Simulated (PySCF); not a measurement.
Species: C5H2N2.
Numbering: `[N:1]#[C:2][C:3]1=[C:4]([C:5]#[N:6])[CH2:7]1`

Structure used (GFN2-xTB), in Å, numbered top down from 1:
```
atom  x, y, z in Å
N1    -2.884   -1.304    0.305
C2    -1.866   -0.782    0.189
C3    -0.662   -0.138    0.044
C4     0.661   -0.167    0.005
C5     1.841   -0.864    0.082
N6     2.839   -1.431    0.144
C7     0.022    1.178   -0.200
H8     0.061    1.908    0.600
H9     0.002    1.605   -1.196
```

NICS = −σ at a ghost point: NICS(0) at the centroid of the ring atoms, NICS(1) 1 Å to either side along the normal of their mean plane, zz for the tensor component along that normal. Level: GIAO PBE0/pcSseg-1 (PySCF, non-relativistic, gas phase) on the GFN2-xTB geometry, one conformer.

Ring bond lengths (Å), with Mayer bond orders in brackets: C3–C4 1.324 (1.42), C4–C7 1.503 (0.89), C7–C3 1.503 (0.89).

Give the NICS values of each ring in ppm.

| ring | type | NICS(0) | NICS(1), two faces | NICS(1)zz, two faces | rms pucker (Å) | centre to ring atoms, mean (Å) |
| --- | --- | --- | --- | --- | --- | --- |
| C3–C4–C7 | 3-membered carbocycle; formal bonds 1 double, 2 single | -31.6 | -6.7 / -6.7 | -14.1 / -14.1 | 0.00 | 0.83 |

What do they say, and how far can they be read as aromaticity?

- C3–C4–C7: mean NICS(1)zz -14.1 ppm, shielded. C7 has four or more neighbours, so the value isn't read as a sign of a π ring current. NICS(0) lies 25 ppm below the mean NICS(1).

What is the mean of the two in-plane components of NICS at the second NICS(1) probe listed for ring C3–C4–C7, 1 Å off the ring?

The isotropic value is a third of the trace: (3 × -6.7 − (-14.1))/2 = -3.0 ppm.

List the ring angles and the Hirshfeld charges of the ring atoms.

- C3–C4–C7: C3 63.9° (+0.045 e), C4 63.9° (+0.045 e), C7 52.3° (-0.051 e); sum 180.0° against 180° for a flat convex ring.

The run took 19 s (grids of density and orbitals included) on one thread, Arm Neoverse N1, shared host. This is the whole shielding run at PBE0/pcSseg-1, SCF included.
